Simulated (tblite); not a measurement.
Species: C4H7N3S.
Bonds: C1–S2, S2–C3, C3–C4 (aromatic), C4–N5 (aromatic), N5–C6, N5–N7 (aromatic), N7–N8 (aromatic), C3–N8 (aromatic). Hydrogens: H9, H10, H11 on C1; H12 on C4; H13, H14, H15 on C6.

Computed with GFN2-xTB (tblite), gas phase: L-BFGS steps from a force-field or distance-geometry start until the largest atomic force falls under 0.01 eV/Å.

Step 50: E = -656.3552 eV
```
atom  x, y, z in Å  |  force x, y, z in eV/Å
C1      3.2252   -0.0824   -0.4634    0.046   0.049  -0.007
S2      2.0304   -1.3757   -0.0290    0.002  -0.015  -0.019
C3      0.5661   -0.4425   -0.1628   -0.003  -0.004  -0.001
C4     -0.7338   -0.8538    0.0695   -0.004  -0.004  -0.002
N5     -1.4742    0.2485   -0.1840   -0.003  -0.004   0.008
C6     -2.8967    0.3963   -0.1174   -0.019   0.009   0.007
N7     -0.6882    1.2502   -0.5421    0.002   0.009  -0.013
N8      0.5302    0.8541   -0.5361    0.021   0.018   0.014
H9      3.3761    0.5695    0.3915   -0.009   0.001   0.012
H10     2.8268    0.4849   -1.2979    0.012  -0.019  -0.010
H11     4.1531   -0.5780   -0.7313   -0.025  -0.013   0.005
H12    -1.1458   -1.7880    0.3782   -0.007  -0.042   0.011
H13    -3.2877   -0.1425    0.7445   -0.005  -0.002   0.017
H14    -3.1186    1.4573   -0.0231   -0.018   0.014  -0.022
H15    -3.3675    0.0100   -1.0244    0.011   0.003   0.001
```

Step 51: E = -656.3556 eV
```
atom  x, y, z in Å  |  force x, y, z in eV/Å
C1      3.2267   -0.0819   -0.4638    0.041   0.050  -0.004
S2      2.0306   -1.3747   -0.0287    0.020  -0.019  -0.026
C3      0.5656   -0.4434   -0.1632   -0.005  -0.004  -0.010
C4     -0.7345   -0.8566    0.0640   -0.011  -0.001  -0.003
N5     -1.4753    0.2462   -0.1859   -0.003   0.011   0.015
C6     -2.8975    0.3972   -0.1163   -0.018   0.006   0.014
N7     -0.6889    1.2501   -0.5363    0.003   0.018  -0.035
N8      0.5296    0.8545   -0.5314    0.022   0.028   0.028
H9      3.3724    0.5740    0.3890   -0.010   0.002   0.013
H10     2.8330    0.4819   -1.3031    0.010  -0.026  -0.006
H11     4.1571   -0.5775   -0.7238   -0.036  -0.014   0.005
H12    -1.1476   -1.7920    0.3668   -0.008  -0.056   0.015
H13    -3.2859   -0.1331    0.7523   -0.010  -0.002   0.015
H14    -3.1164    1.4598   -0.0295   -0.015  -0.001  -0.027
H15    -3.3733    0.0034   -1.0177    0.020   0.008   0.007
```

Step 52: E = -656.3561 eV
```
atom  x, y, z in Å  |  force x, y, z in eV/Å
C1      3.2295   -0.0806   -0.4645    0.019   0.033   0.005
S2      2.0312   -1.3734   -0.0294    0.038  -0.014  -0.036
C3      0.5648   -0.4444   -0.1640   -0.007  -0.004  -0.016
C4     -0.7357   -0.8607    0.0569   -0.018   0.002  -0.004
N5     -1.4770    0.2432   -0.1880   -0.001   0.028   0.021
C6     -2.8992    0.3984   -0.1146   -0.008   0.001   0.021
N7     -0.6901    1.2502   -0.5285    0.003   0.020  -0.050
N8      0.5286    0.8555   -0.5245    0.014   0.029   0.040
H9      3.3673    0.5802    0.3857   -0.011   0.005   0.013
H10     2.8425    0.4778   -1.3105    0.008  -0.030  -0.003
H11     4.1622   -0.5778   -0.7133   -0.040  -0.012   0.003
H12    -1.1492   -1.7986    0.3517   -0.004  -0.051   0.015
H13    -3.2842   -0.1199    0.7632   -0.014   0.002   0.006
H14    -3.1140    1.4634   -0.0393   -0.010  -0.022  -0.030
H15    -3.3810   -0.0054   -1.0086    0.030   0.012   0.015
```

Question: Estimate the geometry and energy of step 53. (The exact step hangs on the optimiser's Hessian estimate; all steps are aligned on step 52, rigid shifts and turns removed.)

Answer: E = -656.3566 eV, largest force 0.060 eV/Å
```
atom  x, y, z in Å  |  force x, y, z in eV/Å
C1      3.2327   -0.0787   -0.4653   -0.012   0.005   0.014
S2      2.0322   -1.3723   -0.0320    0.043   0.001  -0.042
C3      0.5638   -0.4454   -0.1649   -0.007  -0.003  -0.017
C4     -0.7371   -0.8651    0.0503   -0.019   0.007  -0.004
N5     -1.4790    0.2404   -0.1889    0.001   0.036   0.022
C6     -2.9012    0.3998   -0.1126    0.009  -0.004   0.023
N7     -0.6918    1.2503   -0.5210    0.004   0.015  -0.046
N8      0.5275    0.8570   -0.5169    0.001   0.015   0.041
H9      3.3622    0.5862    0.3827   -0.009   0.009   0.012
H10     2.8531    0.4740   -1.3182    0.006  -0.029  -0.001
H11     4.1666   -0.5787   -0.7025   -0.033  -0.007   0.001
H12    -1.1496   -1.8064    0.3380    0.004  -0.023   0.007
H13    -3.2838   -0.1064    0.7736   -0.016   0.008  -0.003
H14    -3.1120    1.4669   -0.0501   -0.006  -0.039  -0.027
H15    -3.3879   -0.0135   -0.9998    0.035   0.010   0.020
```

The energy changes by -0.0005 eV. The first-order estimate −F·Δx gives -0.0007 eV and the mean of the old and new forces, exact on a quadratic surface, -0.0005 eV. The step makes an angle of 83° with the force vector and moves no atom by more than 0.017 Å.

What follows is the cost of the whole relaxation. On an Arm Neoverse V1 with one thread (shared host), this took 0.51 s of wall time.
